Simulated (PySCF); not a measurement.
The aim was a calculation of hydrogen chloride (HCl), singlet, geometry from GFN2-xTB with CASSCF(4,5)/6-31G (PySCF).

Here is a job for PySCF.
```python
from pyscf import gto, scf, mcscf
import numpy

mol = gto.M(
    atom='''
Cl   -0.000000   -0.000000   -0.070946
H     0.000000    0.000000    1.206076
''',
    basis='6-31g',
    charge=0,
    spin=0,
    verbose=4,
)

mf = scf.RHF(mol)
mf.kernel()
mc = mcscf.CASSCF(mf, 4, 5)
mc.fix_spin_(ss=0.0)
mc.kernel()
occ = numpy.linalg.eigvalsh(mc.fcisolver.make_rdm1(mc.ci, mc.ncas, mc.nelecas))[::-1]
ss = mc.fcisolver.spin_square(mc.ci, mc.ncas, mc.nelecas)[0]
print('natural occupations', occ.round(4), ' <S^2>', round(ss, 4))
```

It wrote (shortened):

```
number of NR cGTOs = 15
basis = 6-31g
ecp = {}

******** <class 'pyscf.scf.hf.RHF'> ********
method = RHF
initial guess = minao
damping factor = 0
level_shift factor = 0
DIIS = <class 'pyscf.scf.diis.CDIIS'>
diis_start_cycle = 1
diis_space = 8
diis_damp = 0
SCF conv_tol = 1e-09
SCF conv_tol_grad = None
SCF max_cycles = 50
direct_scf = True
direct_scf_tol = 1e-13
Set gradient conv threshold to 3.16228e-05
Initial guess from minao.
init E= -459.955509055239
  HOMO = -0.452949067139682  LUMO = 0.11763385505344  gap/eV = 15.52635
cycle= 1 E= -460.019854494827  delta_E= -0.0643  |g|= 0.195  |ddm|= 0.971
  HOMO = -0.456660416199813  LUMO = 0.143145270931463  gap/eV = 16.32154
cycle= 2 E= -460.036364949014  delta_E= -0.0165  |g|= 0.0407  |ddm|= 0.375
  HOMO = -0.48386496280321  LUMO = 0.153881253348981  gap/eV = 17.35396
cycle= 3 E= -460.036939101231  delta_E= -0.000574  |g|= 0.00874  |ddm|= 0.0774
  HOMO = -0.47891763332774  LUMO = 0.159639410486159  gap/eV = 17.37602
cycle= 4 E= -460.036975322475  delta_E= -3.62e-05  |g|= 0.00174  |ddm|= 0.02
  HOMO = -0.479320965668032  LUMO = 0.159851853230461  gap/eV = 17.39278
cycle= 5 E= -460.036977305229  delta_E= -1.98e-06  |g|= 0.000178  |ddm|= 0.00512
  HOMO = -0.479368625493376  LUMO = 0.159869754177461  gap/eV = 17.39456
cycle= 6 E= -460.036977325484  delta_E= -2.03e-08  |g|= 2.09e-05  |ddm|= 0.00046
  HOMO = -0.479365223147025  LUMO = 0.15986924802397  gap/eV = 17.39446
cycle= 7 E= -460.036977325708  delta_E= -2.23e-10  |g|= 7.19e-07  |ddm|= 8.29e-05
  HOMO = -0.479365223969927  LUMO = 0.159869460274585  gap/eV = 17.39446
Extra cycle  E= -460.036977325707  delta_E= 1.71e-13  |g|= 1.34e-07  |ddm|= 1.42e-06
converged SCF energy = -460.036977325707
Traceback (most recent call last):
  File "input.py", line 19, in <module>
    mc.kernel()
  File "site-packages/pyscf/mcscf/mc1step.py", line 870, in kernel
  File "site-packages/pyscf/mcscf/casci.py", line 875, in check_sanity
  File "site-packages/pyscf/mcscf/casci.py", line 825, in ncore
AssertionError
```

### Question
Diagnose this run.

### Answer
The numbers of orbitals and electrons are swapped; PySCF takes orbitals first. The run stops with an error: `AssertionError`. Mend: CASSCF(mf, 5, 4).
```diff
 mf.kernel()
-mc = mcscf.CASSCF(mf, 4, 5)
+mc = mcscf.CASSCF(mf, 5, 4)
 mc.fix_spin_(ss=0.0)
```
The mended run converges to -460.03864 Eh, barely below the RHF energy of -460.03698 Eh. It starts from the default active orbitals, the two Cl π lone pairs and the three lowest virtuals, which leave out the H–Cl σ bonding orbital; other starting orbitals can give a lower CASSCF(4,5) solution.
